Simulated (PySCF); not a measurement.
Isomers of C4H8F2Si. Computed with PBE0-D3(BJ)/def2-SVP geometry optimisation, gas phase in PySCF. Energies are electronic, without zero-point or thermal terms, for one conformer each. No frequencies were run at this level. Point groups hold within 0.08 Å.

Question: Order them by energy at this level, lowest first, and give relative energies in kcal/mol.
A. `[CH3:1][C@@:2]1([CH:3]([F:4])[F:5])[CH2:6][SiH2:7]1` with C1–C2–C3–F4 58°
B. `[F:1][C@@H:2]1[CH2:3][SiH2:4][C@@H:5]([F:6])[CH2:7]1` with F1–C2–C3–Si4 -158°, C2–C3–Si4–C5 11°, C3–Si4–C5–F6 -98°, Si4–C5–C7–C2 -40°
C. `[F:1][C@@H:2]1[CH2:3][CH2:4][SiH2:5][C@@H:6]1[F:7]` with F1–C2–C3–C4 -63°, C2–C3–C4–Si5 -31°, C3–C4–Si5–C6 4°, C4–Si5–C6–F7 146°
D. `[F:1][CH:2]([F:3])[CH2:4][C@H:5]1[CH2:6][SiH2:7]1` with F1–C2–C4–C5 66°, C2–C4–C5–C6 -159°

Answer: B (0.0), C (2.2), A (17.9), D (19.7).

As drawn, the highest has a three-membered ring and two fluorines on one carbon, which the lowest lacks. Neighbours under 2.5 kcal/mol apart (F[C@@H]1C[SiH2][C@@H](F)C1 and F[C@@H]1CC[SiH2][C@@H]1F; C[C@@]1(C(F)F)C[SiH2]1 and FC(F)C[C@H]1C[SiH2]1) can change places with a better method, another conformer or zero-point energy.

| SMILES | E (Eh) | E rel (kcal/mol) | dipole (D) | point group | A, B, C (MHz) |
| --- | --- | --- | --- | --- | --- |
| F[C@@H]1C[SiH2][C@@H](F)C1 | -645.56431 | 0.0 | 1.61 | C1 | 3067, 1781, 1306 |
| F[C@@H]1CC[SiH2][C@@H]1F | -645.56076 | 2.2 | 2.93 | C1 | 2703, 2225, 1552 |
| C[C@@]1(C(F)F)C[SiH2]1 | -645.53583 | 17.9 | 2.23 | C1 | 3303, 1536, 1452 |
| FC(F)C[C@H]1C[SiH2]1 | -645.53290 | 19.7 | 1.98 | C1 | 4597, 1179, 999.9 |

Question: How do the relative energies change in single points at PBE0/pcSseg-1 (no added dispersion term) on the same geometries?

Answer: 
| SMILES | PBE0-D3(BJ)/def2-SVP (kcal/mol) | PBE0/pcSseg-1 (kcal/mol) | shift |
| --- | --- | --- | --- |
| F[C@@H]1C[SiH2][C@@H](F)C1 | 0.0 | 0.0 | 0.0 |
| F[C@@H]1CC[SiH2][C@@H]1F | 2.2 | 2.3 | +0.1 |
| C[C@@]1(C(F)F)C[SiH2]1 | 17.9 | 18.0 | +0.1 |
| FC(F)C[C@H]1C[SiH2]1 | 19.7 | 19.9 | +0.2 |

Each column counts from its own lowest isomer. The order is unchanged; the largest shift is 0.2 kcal/mol.

Wall time of the runs with 15 atoms in the input: PBE0/pcSseg-1 NMR shielding (4 runs), 21 to 32 s each; PBE0-D3(BJ)/def2-SVP geometry optimisation (4 runs), 31 s to 1.9 min each. They ran on one thread of various Arm Neoverse and Intel Xeon processors. Each time covers all that its run computed. The hosts were shared with other jobs.
